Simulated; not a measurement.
Values are calculated unless marked as measured or tabulated.
Species: Ra86+. Configuration: [He] (the NIST ground configuration). Level of theory: non-relativistic Kohn-Sham, LDA (Slater exchange, Perdew-Wang correlation), spin-unpolarised, spherical densities, point nucleus; relativity is left out, which matters for an element this heavy (a radial shooting solver on a logarithmic mesh with Libxc functionals).

Normalised radial functions P(r) = r R(r), r in bohr:

```
   r/bohr * 1s (the largest magnitude, 6.88, reaches the edge; | marks zero)
0.0009653 |           *
 0.001046 |            *
 0.001124 |            *
 0.001217 |             *
 0.001308 |              *
 0.001417 |               *
 0.001523 |                 *
 0.001637 |                  *
 0.001773 |                   *
 0.001905 |                    *
 0.002064 |                      *
 0.002218 |                       *
 0.002403 |                         *
 0.002582 |                          *
 0.002797 |                            *
 0.003006 |                             *
 0.003256 |                               *
   0.0035 |                                 *
 0.003791 |                                   *
 0.004074 |                                    *
 0.004378 |                                      *
 0.004743 |                                        *
 0.005097 |                                          *
 0.005521 |                                            *
 0.005934 |                                             *
 0.006428 |                                               *
 0.006908 |                                                *
 0.007483 |                                                  *
 0.008042 |                                                   *
 0.008711 |                                                    *
 0.009362 |                                                     *
  0.01006 |                                                      *
   0.0109 |                                                      *
  0.01171 |                                                      *
  0.01269 |                                                      *
  0.01363 |                                                     *
  0.01477 |                                                    *
  0.01587 |                                                   *
   0.0172 |                                                 *
  0.01848 |                                               *
  0.02002 |                                            *
  0.02151 |                                          *
   0.0233 |                                       *
  0.02504 |                                    *
  0.02691 |                                *
  0.02916 |                             *
  0.03133 |                         *
  0.03394 |                      *
  0.03648 |                   *
  0.03951 |               *
  0.04246 |             *
    0.046 |          *
  0.04943 |        *
  0.05355 |     *
  0.05755 |    *
  0.06234 |  *
    0.067 |  *
```

1s: eigenvalue -103238 eV, 0 radial nodes, <r> = 0.0171 bohr, 90 % of the charge inside 0.0304 bohr.

Cost: the run behind this took 0.02 s of wall time on one thread (processor not recorded).
